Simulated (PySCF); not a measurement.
**Telling isomers of C7H7FO apart by NMR**

No solvent, one computed conformer, non-relativistic Hamiltonian, rapidly exchanging positions averaged. GIAO PBE0/pcSseg-1 shieldings; geometry: GFN2-xTB; PySCF 2.14.0 with density-fitted response routines.

Scale: 1H, 13C against TMS (reference shieldings calculated alike). Splittings of carbon signals by F and P are missing where no couplings were computed. Where no couplings were computed, multiplicities follow the n + 1 count of equivalent neighbours, and m marks all less simple cases (inequivalent or close neighbours, rings, F or P nearby). Shifts are as computed. Against solution values, carbons near 30 ppm lie about +3 ppm off and those near 130 ppm about +5 ppm. Of 1211 compounds with measured shifts, 218 miss one by over three times the rms of a fit or turn the order of signals round; such compounds aren't used in these exercises.

(1) Tabulate the signals of `FCOc1ccccc1`, `COc1cccc(F)c1` and their relative energies.

(2) What is the quickest way to tell FCOc1ccccc1 from COc1cccc(F)c1?

## Answers

(1) 
```json
{"SMILES": "FCOc1ccccc1", "carbon types": "1×C 5×CH 1×CH2", "δC": "164.6, 135.2, 128.1, 120.8, 103.4", "δH": "7.66 (m, 2H), 7.37 (d, 2H), 7.35 (t, 1H), 6.06 (m, 2H)", "E rel. (kcal/mol)": "0.0"}
{"SMILES": "COc1cccc(F)c1", "carbon types": "2×C 4×CH 1×CH3", "δC": "174.0, 168.2, 135.8, 118.8, 111.9, 101.3, 56.0", "δH": "7.52 (m, 1H), 7.00 (d, 1H), 6.89 (m, 1H), 6.51 (m, 1H), 3.92 (s, 3H)", "E rel. (kcal/mol)": "3.2"}
```

Energies are electronic energies at PBE0/pcSseg-1 on these geometries, without zero-point or thermal terms, each for the one conformer computed, which needn't be the lowest.

(2) Count the carbon signals: 5 against 7. The first has an sp3 CH2 bonded to F and O at 103.4 ppm, the second a methyl carbon bonded to O (CH3) at 56.0 ppm. Their most deshielded carbons lie at 164.6 and 174.0 ppm.

Of two timed runs behind this (PBE0/pcSseg-1 NMR shielding; inputs of 16 atoms), the shorter took 19 s of wall time and the longer 21 s, on one thread (processor not recorded).
